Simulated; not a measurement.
Kinetic energies: the exact non-interacting value of the Kohn-Sham orbitals and orbital-free approximations, in hartree. Species: Sr [Kr] 5s2; Li+ [He]; Sb [Kr] 4d10 5s2 5p3; Ne [Ne]; Am2+ [Rn] 5f7. Calculated with a radial shooting solver on a logarithmic mesh with Libxc functionals: non-relativistic Kohn-Sham, exchange-only B88, spin-polarised, spherical densities, point nucleus. Every spin shell is full or empty, so the densities are truly spherical. Functionals are evaluated on that one density, not self-consistently.

functional           Sr      Li+       Sb       Ne     Am2+
exact           3131.58  7.23173  6313.48  128.590  27695.6
Thomas-Fermi     2951.1   6.5072   5981.5   117.55    26490
von Weizsacker   1425.4   7.2317   2606.2   90.314   9252.6
TF + vW          4376.5   13.739   8587.6   207.87    35743
TF + vW/9        3109.5   7.3107   6271.0   127.59    27518
TF + vW/5        3236.2   7.9535   6502.7   135.61    28341
LC94             3133.3   7.2832   6318.0   128.33    27707
Perdew 92        3109.8   7.3123   6271.6   127.61    27520
Thakkar          3116.4   7.3029   6277.2   128.28    27471
Pearson          3099.5   6.9582   6256.1   125.29    27481
LKT              3799.5   11.597   7515.4   175.52    31831
PG1              3658.6   11.051   7257.4   167.14    30914
DePristo-Kress   3129.5   7.3049   6307.6   128.02    27643
Ernzerhof        3119.8   7.5629   6288.3   128.74    27571

Cost: 5 timed runs behind this took 0.11 to 0.47 s of wall time each (median 0.28 s), on one thread (processor not recorded).
